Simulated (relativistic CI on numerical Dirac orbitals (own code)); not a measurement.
Forbidden lines of Fm73+

Method of calculation: Dirac-Coulomb-Breit CI, KLI orbitals optimised for each configuration, model QED (radiative potential, 1s self-energy scaled to tabulated hydrogen-like ionisation energies), unscaled Slater integrals (own radial code, finite nucleus).

Configurations in the expansion (outside the closed core [Ne]): 3s2 3p6 3d9, 3s2 3p5 3d10, 3s 3p6 3d10, 3s2 3p6 3d8 4s, 3s2 3p6 3d8 4p, 3s2 3p4 3d10 4s, 3s2 3p6 3d8 4d, 3s2 3p5 3d9 4s, 3s2 3p6 3d8 4f, 3s2 3p4 3d10 4p, 3s2 3p6 3d7 4s2, 3s2 3p4 3d10 4d, 3s2 3p5 3d9 4p, 3s 3p5 3d10 4s, 3s2 3p6 3d7 4s 4p, 3s2 3p5 3d9 4d. Levels of other configurations are missing.

```tsv
λ vac (nm)	Lower	Upper	Type	A (s⁻¹)	gf	Branching (%)
0.25714	3s2 3p6 3d9 2D_5/2 [1]	3s2 3p5 3d9 4p 2F_7/2 [194]	E2	2.33e+11	1.85e-03	2.0
0.25768	3s2 3p6 3d9 2D_5/2 [1]	3s2 3p5 3d9 4p 4F_9/2 [186]	E2	2.13e+11	2.12e-03	2.2
0.27401	3s2 3p6 3d9 2D_3/2 [2]	3s2 3p6 3d8 4d 2D_3/2 [183]	E2	2.96e+11	1.33e-03	3.0
0.28502	3s2 3p6 3d9 2D_5/2 [1]	3s2 3p6 3d8 4d 2D_5/2 [97]	E2	1.18e+11	8.65e-04	7.6
0.28593	3s2 3p6 3d9 2D_5/2 [1]	3s2 3p5 3d9 4p 2P_1/2 [95]	E2	2.94e+11	7.20e-04	3.5
0.28631	3s2 3p6 3d9 2D_3/2 [2]	3s2 3p6 3d8 4d 2F_7/2 [170]	E2	8.36e+10	8.22e-04	7.3
0.28633	3s2 3p6 3d9 2D_3/2 [2]	3s2 3p6 3d8 4d 4F_7/2 [169]	E2	8.29e+10	8.15e-04	7.0
0.28648	3s2 3p6 3d9 2D_5/2 [1]	3s2 3p6 3d8 4d 2P_3/2 [94]	E2	2.86e+11	1.41e-03	19.1
0.28653	3s2 3p6 3d9 2D_3/2 [2]	3s2 3p6 3d8 4d 2D_5/2 [168]	E2	2.57e+11	1.90e-03	17.4
0.28698	3s2 3p6 3d9 2D_5/2 [1]	3s2 3p5 3d9 4p 2F_7/2 [90]	E2	3.60e+11	3.55e-03	4.6
0.28722	3s2 3p6 3d9 2D_3/2 [2]	3s2 3p6 3d8 4d 4D_7/2 [161]	E2	8.09e+10	8.01e-04	7.3
0.28733	3s2 3p6 3d9 2D_5/2 [1]	3s2 3p6 3d8 4d 2D_5/2 [88]	E2	2.13e+11	1.58e-03	10.5
0.28748	3s2 3p6 3d9 2D_3/2 [2]	3s2 3p5 3d9 4p 2G_7/2 [156]	E2	2.71e+11	2.69e-03	3.5
0.28758	3s2 3p6 3d9 2D_5/2 [1]	3s2 3p6 3d8 4d 4F_9/2 [87]	E2	2.30e+11	2.85e-03	18.1
0.28770	3s2 3p6 3d9 2D_3/2 [2]	3s2 3p6 3d8 4d 4P_3/2 [153]	E2	1.67e+11	8.27e-04	5.8
0.28806	3s2 3p6 3d9 2D_5/2 [1]	3s2 3p6 3d8 4d 2P_3/2 [84]	E2	2.20e+11	1.09e-03	15.0
0.28857	3s2 3p6 3d9 2D_5/2 [1]	3s2 3p5 3d9 4p 2F_5/2 [82]	E2	1.52e+11	1.14e-03	2.2
0.28971	3s2 3p6 3d9 2D_5/2 [1]	3s2 3p5 3d9 4p 2G_9/2 [79]	E2	2.77e+11	3.49e-03	7.9
0.28990	3s2 3p6 3d9 2D_5/2 [1]	3s2 3p5 3d9 4p 4D_7/2 [76]	E2	7.38e+10	7.44e-04	2.3
0.37767	3s2 3p6 3d9 2D_5/2 [1]	3s2 3p6 3d8 4s 2F_7/2 [7]	E2	1.08e+11	1.84e-03	100.0
```

Terms are leading LS components. Brackets give the number of a level in order of energy, since labels repeat. The list gives strong lines, with weight on those to low levels, among the lowest 200 of 694 levels, so that lines to higher ones, which can be the strongest, are missing. Levels whose partners in the same complex of configurations lie outside the list can be far off, and so can their lines. Rates are taken at the computed energies, electric ones in the length gauge.

At this charge energies of transitions that change n are usually good to better than 1 %, and those within a shell (Δn = 0) to a few per cent.

LS names give the leading component of a level, which can be under half, so a name can repeat, a term be missing and a line seem to break the LS rules.

Cost: the calculation behind this took 0.49 s (wall time) on one thread (processor not recorded).
